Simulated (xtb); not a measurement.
xtb input (GFN1-xTB):

```bash
xtb mol.xyz --gfn 1 --opt tight --chrg 0 --uhf 1
```
mol.xyz:
```
2

Y     -0.00000000    -0.00000000    -0.30669767
O      0.00000000     0.00000000     1.49515112
```

End of the output:

```
         :::::::::::::::::::::::::::::::::::::::::::::::::::::
         ::                     SUMMARY                     ::
         :::::::::::::::::::::::::::::::::::::::::::::::::::::
         :: total energy              -5.584424872082 Eh    ::
         :: gradient norm              0.000075938763 Eh/a0 ::
         :: HOMO-LUMO gap              1.505216986029 eV    ::
         ::.................................................::
         :: SCC energy                -5.600024493475 Eh    ::
         :: -> electrostatic           0.109951418719 Eh    ::
         :: repulsion energy           0.015871819168 Eh    ::
         :: dispersion energy         -0.000272197774 Eh    ::
         :: halogen bond corr.         0.000000000000 Eh    ::
         :: add. restraining           0.000000000000 Eh    ::
         :: total charge              -0.000000000000 e     ::
         :::::::::::::::::::::::::::::::::::::::::::::::::::::

           -------------------------------------------------
          |                Property Printout                |
           -------------------------------------------------

    * Orbital Energies and Occupations

         #    Occupation            Energy/Eh            Energy/eV
      -------------------------------------------------------------
         1        2.0000           -0.6655825             -18.1114
         2        2.0000           -0.4365457             -11.8790
         3        2.0000           -0.4088246             -11.1247
         4        2.0000           -0.4088246             -11.1247
         5        1.0000           -0.3390195              -9.2252 (HOMO)
         6                         -0.2837038              -7.7200 (LUMO)
         7                         -0.2837038              -7.7200
         8                         -0.2755881              -7.4991
         9                         -0.2755881              -7.4991
        10                         -0.2297205              -6.2510
        11                         -0.0867491              -2.3606
        12                         -0.0867491              -2.3606
        13                          0.2345089               6.3813
      -------------------------------------------------------------
                  HL-Gap            0.0553157 Eh            1.5052 eV
             Fermi-level           -0.3428002 Eh           -9.3281 eV

  Mulliken/CM5 charges         n(s)   n(p)   n(d)
     1Y     0.66965  0.96847   1.265  0.591  0.474
     2O    -0.66965 -0.96847   1.653  5.017  0.000

Wiberg/Mayer (AO) data.
largest (>0.10) Wiberg bond orders for each atom

 ---------------------------------------------------------------------------
     #   Z sym  total        # sym  WBO       # sym  WBO       # sym  WBO
 ---------------------------------------------------------------------------
     1  39 Y    2.036 --     2 O    2.036
     2   8 O    2.036 --     1 Y    2.036
 ---------------------------------------------------------------------------

Topologies differ in total number of bonds
Writing topology from bond orders to xtbtopo.mol

 dipole moment from electron density (au)
     X       Y       Z
  -0.0000   0.0000  -3.0342  total (Debye):    7.712

           -------------------------------------------------
          |                Geometry Summary                 |
           -------------------------------------------------

      molecular mass/u    :      104.9052452
   center of mass at/Å    :        0.0000000       0.0000000      -0.0549958
  moments of inertia/u·Å² :        0.0000000E+00   0.4733112E+02   0.4733112E+02
rotational constants/cm⁻¹ :             Infinity   0.3561638E+00   0.3561638E+00

 * 1 selected distances

     #   Z          #   Z                                           value/Å
     0   0          0   0                                         0.0000000 (max)

 * 0 distinct bonds (by element types)

   Z      Z             #   av. dist./Å        max./Å        min./Å

optimized geometry written to: xtbopt.xyz

           -------------------------------------------------
          | TOTAL ENERGY               -5.584424872082 Eh   |
          | GRADIENT NORM               0.000075938763 Eh/α |
          | HOMO-LUMO GAP               1.505216986029 eV   |
Note: The following floating-point exceptions are signalling: IEEE_DIVIDE_BY_ZERO IEEE_UNDERFLOW_FLAG IEEE_DENORMAL
normal termination of xtb
           -------------------------------------------------

------------------------------------------------------------------------
------------------------------------------------------------------------
 total:
 SCF:
 ANC optimizer:
```
